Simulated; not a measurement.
Values are calculated unless marked as measured or tabulated.
Ionisation ladder of protactinium, from Pa XXIII to Pa XLIV. Each ion is in the ground configuration listed by NIST, and IE = E(next ion) - E(this ion). Level of theory: Dirac Kohn-Sham, PBE, spin-unpolarised, spherical densities, point nucleus; open shells are shared between the two j in proportion to 2j + 1 (a radial shooting solver on a logarithmic mesh with Libxc functionals).

Pa XXIII: configuration [Xe] 4f14 5d1; IE, Delta-SCF (eV) 541.15; -e(HOMO) (eV) 522.41; HOMO 5d5/2; IE, NIST (eV) 546; kind theory; error (eV) -4.9
Pa XXIV: configuration [Xe] 4f14; IE, Delta-SCF (eV) 696.35; -e(HOMO) (eV) 659.90; HOMO 5p3/2; IE, NIST (eV) 690; kind theory; error (eV) +6.3
Pa XXV: configuration [Kr] 4d10 4f14 5s2 5p5; IE, Delta-SCF (eV) 728.68; -e(HOMO) (eV) 691.68; HOMO 5p3/2; IE, NIST (eV) 720; kind theory; error (eV) +8.7
Pa XXVI: configuration [Kr] 4d10 4f14 5s2 5p4; IE, Delta-SCF (eV) 761.28; -e(HOMO) (eV) 723.72; HOMO 5p3/2; IE, NIST (eV) 760; kind theory; error (eV) +1.3
Pa XXVII: configuration [Kr] 4d10 4f14 5s2 5p3; IE, Delta-SCF (eV) 794.14; -e(HOMO) (eV) 756.02; HOMO 5p3/2; IE, NIST (eV) 790; kind theory; error (eV) +4.1
Pa XXVIII: configuration [Kr] 4d10 4f14 5s2 5p2; IE, Delta-SCF (eV) 827.25; -e(HOMO) (eV) 788.57; HOMO 5p3/2; IE, NIST (eV) 880; kind theory; error (eV) -52.7
Pa XXIX: configuration [Kr] 4d10 4f14 5s2 5p1; IE, Delta-SCF (eV) 860.63; -e(HOMO) (eV) 821.38; HOMO 5p3/2; IE, NIST (eV) 920; kind theory; error (eV) -59.4
Pa XXX: configuration [Kr] 4d10 4f14 5s2; IE, Delta-SCF (eV) 1006.8; -e(HOMO) (eV) 988.60; HOMO 5s1/2; IE, NIST (eV) 1020; kind theory; error (eV) -13.2
Pa XXXI: configuration [Kr] 4d10 4f14 5s1; IE, Delta-SCF (eV) 1043.3; -e(HOMO) (eV) 1025.0; HOMO 5s1/2; IE, NIST (eV) 1060; kind theory; error (eV) -16.7
Pa XXXII: configuration [Kr] 4d10 4f14; IE, Delta-SCF (eV) 1225.6; -e(HOMO) (eV) 1189.9; HOMO 4f7/2; IE, NIST (eV) 1150; kind theory; error (eV) +75.6
Pa XXXIII: configuration [Kr] 4d10 4f13; IE, Delta-SCF (eV) 1288.0; -e(HOMO) (eV) 1251.6; HOMO 4f7/2; IE, NIST (eV) 1220; kind theory; error (eV) +68.0
Pa XXXIV: configuration [Kr] 4d10 4f12; IE, Delta-SCF (eV) 1351.4; -e(HOMO) (eV) 1314.4; HOMO 4f7/2; IE, NIST (eV) 1300; kind theory; error (eV) +51.4
Pa XXXV: configuration [Kr] 4d10 4f11; IE, Delta-SCF (eV) 1416.0; -e(HOMO) (eV) 1378.3; HOMO 4f7/2; IE, NIST (eV) 1370; kind theory; error (eV) +46.0
Pa XXXVI: configuration [Kr] 4d10 4f10; IE, Delta-SCF (eV) 1481.7; -e(HOMO) (eV) 1443.3; HOMO 4f7/2; IE, NIST (eV) 1450; kind theory; error (eV) +31.7
Pa XXXVII: configuration [Kr] 4d10 4f9; IE, Delta-SCF (eV) 1548.4; -e(HOMO) (eV) 1509.4; HOMO 4f7/2; IE, NIST (eV) 1520; kind theory; error (eV) +28.4
Pa XXXVIII: configuration [Kr] 4d10 4f8; IE, Delta-SCF (eV) 1616.2; -e(HOMO) (eV) 1576.6; HOMO 4f7/2; IE, NIST (eV) 1600; kind theory; error (eV) +16.2
Pa XXXIX: configuration [Kr] 4d10 4f7; IE, Delta-SCF (eV) 1685.1; -e(HOMO) (eV) 1644.8; HOMO 4f7/2; IE, NIST (eV) 1670; kind theory; error (eV) +15.1
Pa XL: configuration [Kr] 4d10 4f6; IE, Delta-SCF (eV) 1755.0; -e(HOMO) (eV) 1714.0; HOMO 4f7/2; IE, NIST (eV) 1760; kind theory; error (eV) -5.0
Pa XLI: configuration [Kr] 4d10 4f5; IE, Delta-SCF (eV) 1826.0; -e(HOMO) (eV) 1784.3; HOMO 4f7/2; IE, NIST (eV) 1830; kind theory; error (eV) -4.0
Pa XLII: configuration [Kr] 4d10 4f4; IE, Delta-SCF (eV) 1897.9; -e(HOMO) (eV) 1855.6; HOMO 4f7/2; IE, NIST (eV) 1910; kind theory; error (eV) -12.1
Pa XLIII: configuration [Kr] 4d10 4f3; IE, Delta-SCF (eV) 1970.9; -e(HOMO) (eV) 1928.0; HOMO 4f7/2; IE, NIST (eV) 1980; kind theory; error (eV) -9.1
Pa XLIV: configuration [Kr] 4d10 4f2; IE, Delta-SCF (eV) 2044.9; -e(HOMO) (eV) 2001.3; HOMO 4f7/2; IE, NIST (eV) 2060; kind theory; error (eV) -15.1

Reference values: NIST Atomic Spectra Database (exp. = measured, semi-emp. = semi-empirical, theory = theoretical value adopted there). The ionisation energy per charge of the ion left behind rises most, in proportion, at Pa XXIV ([Xe] 4f14), from 23.528 to 29.015 eV. Spin polarisation and multiplet splitting are left out, so open shells lie too high by an amount that depends on their filling. Sharing an open shell by 2j + 1 raises it above the true ground level by a part of the spin-orbit splitting, which enters the differences from NIST.

Beside tabulated values, note that spin-unpolarised runs miss the spin-polarisation part of the exchange energy of open shells.

Run times: 23 timed runs behind this needed 0.13 to 0.18 s of wall time each (median 0.14 s), on one thread (processor not recorded).
